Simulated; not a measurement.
`C[N](C)[ZnH]` + `OC1=NCN1` → `CN1CN=C1O` + `C[NH][ZnH]` at 600 K and 1 bar (substitution at a C–N bond).

Program: an electronic-structure code. Geometries: PBE0-D4/def2-TZVP. ΔE: electronic, gas phase. CBS: MP2 limit from def2 TZ/QZ plus the TZ coupled-cluster correction, frozen cores. Scalar relativity is left out up to krypton. Each species was taken in one conformer, which may not be the lowest.

| species | CCSD(T)/CBS energy (Eh) | H − E (kJ/mol) | S (J/(mol·K)) |
| --- | --- | --- | --- |
| `C[N](C)[ZnH]` | -1913.37223 | 285.4 | 406.3 |
| `OC1=NCN1` | -263.03257 | 227.5 | 350.8 |
| `CN1CN=C1O` | -302.28631 | 313.7 | 405.5 |
| `C[NH][ZnH]` | -1874.12279 | 200.5 | 368.9 |

H − E and S are ideal-gas, rigid-rotor, harmonic terms from PBE0-D4/def2-TZVP, for one conformer and one mirror image of each species. 1 Eh = 2625.50 kJ/mol, R = 8.31446 J/(mol·K).

**Question.** By hand: ΔE, ΔH, ΔS and ΔG.

**Answer.** ΔE = (-302.28631) + (-1874.12279) − (-1913.37223) − (-263.03257) = -0.00430 Eh = -11.3 kJ/mol. Δ(H − E) = 313.7 + 200.5 − 285.4 − 227.5 = 1.3, so ΔH = -10.0 kJ/mol. ΔS = 405.5 + 368.9 − 406.3 − 350.8 = 17.3 J/(mol·K). ΔG = -10.0 − 600 × (17.3)/1000 = -20.4 kJ/mol.

**Question.** By hand: the equilibrium constant, and the temperature at which ΔG would vanish if ΔH and ΔS stayed fixed.

**Answer.** log₁₀ K = −ΔG/(RT ln 10) = 1.8. ΔH and −TΔS have one sign here, so there is no such temperature.

TΔS isn't small against ΔH here. A doubt of 5 kJ/mol in ΔE shifts log₁₀ K by 0.4 here. Other conformers and mirror images would add mixing entropy, several J/(mol·K) or more a flexible species. These are equilibria of isolated gas molecules and say nothing of rates. Largest T1 diagnostic: 0.015 (customary marks: 0.02 for closed shells, 0.045 for open ones).

Wall-clock times of runs on species here (8 to 12 atoms): PBE0-D4/def2-TZVP relaxation (4 runs), 17 to 31 s each; PBE0-D4/def2-TZVP vibrational analysis (4 runs), 59 s to 2.9 min each. They ran on 2 to 4 threads of various AMD EPYC, Arm Neoverse and Intel Xeon processors (where recorded). Some hosts were shared, and the program was a development build.
